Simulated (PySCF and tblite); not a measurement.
C₆H₁₂O, numbered as in [CH3:1][C@@H:2]1[CH2:3][CH2:4][CH2:5][O:6][CH2:7]1. Free energies: PBE0-D3(BJ)/def2-SVP (IEF-PCM, tetrahydrofuran) on GFN2-xTB structures plus GFN2-xTB thermal terms, symmetry and mirror images included. Conformers within 2.5 kcal/mol (GFN2-xTB free energy) were kept, 5 at most. GIAO shieldings: B97-2/pcSseg-1 (IEF-PCM, tetrahydrofuran). Shifts are against TMS (¹H), TMS (¹³C) at the same level; of two unlike H on one atom, a is the less shielded. (PySCF 2.14, tblite 0.8.)

The 6-ring runs over atoms 2–3–4–5–6–7.

Two conformers hold nearly all the population. I: 6-ring chair (all substituents equatorial); δ(H5b) = 3.45 ppm. II: 6-ring chair (C1 axial); δ(H5b) = 4.11 ppm. The average over the ensemble at 298.15 K is 3.53 ppm.

(1) What populations and free-energy difference follow from a two-state model?

Results:

(1) p(I) = (3.53 − 4.11)/(3.45 − 4.11) = 0.88, so K = p(II)/p(I) = 0.14 and G(II) − G(I) = −RT ln K = 1.17 kcal/mol. The weights computed directly are 86.7 % and 13.3 %.

Time and hardware: the run behind this (19 atoms in its input) took 67 s of wall time on one thread of Arm Neoverse V1. The host was shared with other jobs, which can slow a run.
